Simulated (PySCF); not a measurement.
Species: C4H10B (charge -1).
InChI=1S/C4H10B/c5-4-2-1-3-4/h4H,1-3H2,5H3/q-1

The closed-shell ground state was solved at several levels (PySCF, density fitting, gas phase, non-relativistic). Isolated species at its PBE0-D3(BJ)/def2-SVP geometry (one conformer only). The geometry's basis has no diffuse functions, a weakness for an anion. No diffuse functions stand in pcJ-1, pcSseg-1 and pcSseg-2, which bears on an anion's orbital energies.

```json
{"level": "B3LYP/pcJ-1", "basis functions": "235", "total energy (Eh)": "-183.3009", "HOMO (eV)": "-1.79", "LUMO (eV)": "5.08", "gap (eV)": "6.87"}
{"level": "PBE0/pcSseg-1", "basis functions": "135", "total energy (Eh)": "-183.0187", "HOMO (eV)": "-1.95", "LUMO (eV)": "5.35", "gap (eV)": "7.30"}
{"level": "CAM-B3LYP/def2-SVPD", "basis functions": "180", "total energy (Eh)": "-183.0371", "HOMO (eV)": "-3.46", "LUMO (eV)": "4.88", "gap (eV)": "8.34"}
```

(1) What might KT2/pcSseg-2 (320 basis functions) give for the same quantities?

(2) Over all these levels, which gives the widest orbital gap and which the narrowest?

Answers

(1) Total energy -186.6360 Eh, HOMO -0.91 eV, LUMO 3.59 eV, gap 4.50 eV.

(2) CAM-B3LYP/def2-SVPD (range-separated hybrid) has the widest, 8.34 eV, and KT2/pcSseg-2 (GGA) the narrowest, 4.50 eV. Functional and basis both differ between the two, so the spread mixes both effects.

Wall times with 15 atoms in the input: PBE0/pcSseg-1 NMR shielding, 8.5 s; B3LYP/pcJ-1 indirect spin-spin coupling, 26 s; KT2/pcSseg-2 NMR shielding, 59 s; TDDFT CAM-B3LYP/def2-SVPD, 1.8 min. They ran on one thread (processor not recorded). Each time covers all that its run computed.
